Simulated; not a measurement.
PBE against PBE0 for SnBr4, multiplicity 1. Each level is taken at its own relaxed geometries (where no basis is named, def2-TZVP with def2 ECPs; DFT functionals carry a dispersion term only where D3 is named).

The structure compared is the lowest at PBE0 among those that both levels reach and that pass the checks made (modes over 15 cm⁻¹, clear bonding, no singlet with degenerate open orbitals and, where defined, T1 under 0.022 for singlets or 0.03 for open shells and <S²> within 0.1 of the pure value). Its geometry at PBE0:

```xyz
5

Br    -0.8720     2.1737    -0.7121
Sn     0.0000    -0.0001    -0.0002
Br    -1.7046    -1.7201    -0.3582
Br     0.5791     0.0922     2.3764
Br     1.9973    -0.5457    -1.3060
```
Charge 0, spin multiplicity 1.

| quantity | PBE | PBE0 | PBE − PBE0 |
|---|---|---|---|
| mean Br–Sn bond (Å) | 2.478 | 2.448 | +0.030 |
| highest mode (cm⁻¹) | 264 | 282 | -17 |
| harmonic zero-point energy (kcal/mol) | 1.92 | 2.05 | -0.13 |

The ab initio and DFT runs are restricted. Only some starts were tried; other isomers or loose complexes may lie lower. Modes are matched by rank, not by symmetry. 

PBE0 is itself an approximate functional, so these are differences between two approximations. Differences are taken before rounding.
Bonds are judged by distance (1.2 times the sum of covalent radii, 1.32 for bridging hydrogen, 1.5 where pieces are held stiffly; atoms across a flat four-ring of two O, N, S or halogen bridges, and doubly bridged s-block atoms, are not joined).
